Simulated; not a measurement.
Reactions of C₂H₇BSe (`CBC[SeH]`).

Calculated with an electronic-structure code (gas phase, PBE0-D4/def2-TZVP geometries, no zero-point term in ΔE). CBS: MP2 limit from def2 TZ/QZ plus the TZ coupled-cluster correction, frozen cores. This one scheme is used for every species. Open shells (•) are unrestricted, without spin–orbit coupling. For Ge, Se outer-core shells are correlated without core-valence functions, which leaves a few kJ/mol of doubt a bond. Scalar relativity is left out up to krypton. Each species was taken in one conformer, which may not be the lowest. Close contacts that the SMILES don't draw, and that count in the energies: Se···B 2.35 Å in `CBC[SeH]`; H···Al 1.95 Å in `CB[NH][AlH2]`.

(1) Order these by ΔE at CCSD(T)/CBS, lowest first. (An estimate is asked.)
A. `CBC[SeH]` + `C[O][GeH2][Cl]` → `C[O][GeH]([Cl])[SeH]` + `CBC`
B. `CBC[SeH]` + `[NH2][AlH2]` → `CB[NH][AlH2]` + `C[SeH]`
C. `CBC[SeH]` + `C=NC` → `C=NC[SeH]` + `CBC`
D. `CBC[SeH]` + CH₃NH₂ → `CBCN` + `C[SeH]`
E. `CBC[SeH]` + CH₃SH → `CSC[SeH]` + `BC`
F. `CBC[SeH]` + CH₃NH₂ → `CNC[SeH]` + `BC`
G. `CBC[SeH]` + `C=CC` → `C=C(C)[SeH]` + `CBC`
H. `CBC[SeH]` → `[CH2]BC`• + `[SeH]`•

Largest T1 diagnostic: 0.012, for `CB[NH][AlH2]`.

Results:

(1) A (-98.1 kJ/mol), B (-85.0 kJ/mol), G (+12.3 kJ/mol), C (+22.8 kJ/mol), D (+31.1 kJ/mol), E (+73.6 kJ/mol), F (+100.1 kJ/mol), H (+290.7 kJ/mol).

Wall-clock times of runs on species here: PBE0-D4/def2-TZVP vibrational analysis (15 runs), 4.7 s to 3.1 min each. They ran on 2 to 4 threads of various AMD EPYC, Arm Neoverse and Intel Xeon processors (where recorded). Some shared hosts; development build.
